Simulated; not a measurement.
Pu IV, configuration [Rn] 5f5. Calculated with a radial shooting solver on a logarithmic mesh with Libxc functionals: scalar-relativistic Kohn-Sham, LDA (Slater exchange, Perdew-Wang correlation), spin-polarised, spherical densities, point nucleus; open shells are filled with parallel spins first (spin-orbit coupling, left out, can overturn this in heavy ions).

Radial electron density D(r) = 4 pi r^2 rho(r):

r (bohr)  D(r) (e/bohr)   spin D(r)
0.001486          40.48  -0.0000746
0.001998          56.38   -0.000101
0.002665          75.35   -0.000131
0.003583          97.09   -0.000161
0.004817          117.9   -0.000184
0.006425          132.5   -0.000194
0.008639          136.6   -0.000201
0.01161           129.3   -0.000252
0.01549           120.2   -0.000448
0.02083           126.4   -0.000956
0.028             155.7    -0.00188
0.03735           183.7    -0.00300
0.05021           175.7    -0.00237
0.06697           149.1      0.0119
0.09004           160.9      0.0888
0.1211            178.4       0.332
0.1615            134.7       0.766
0.2171            113.2        1.10
0.2919            130.0       0.746
0.3893            86.60      0.0354
0.5233            46.46       0.584
0.7036            39.59        2.90
0.9385            25.35        4.50
1.262             14.49        3.80
1.683             8.562        1.98
2.263             3.080       0.610
3.042            0.5136       0.108
4.057           0.03614      0.0110
5.455         0.0008024    0.000431

D(r) has 4 maxima, at r = 0.00817, 0.0411, 0.115, 0.283 bohr, and minima at 0.0166, 0.0725, 0.202 bohr, inside which lie 1.83, 10.83, 30.13 electrons.

The calculation behind this needed 0.3 s of wall time on one thread (processor not recorded).
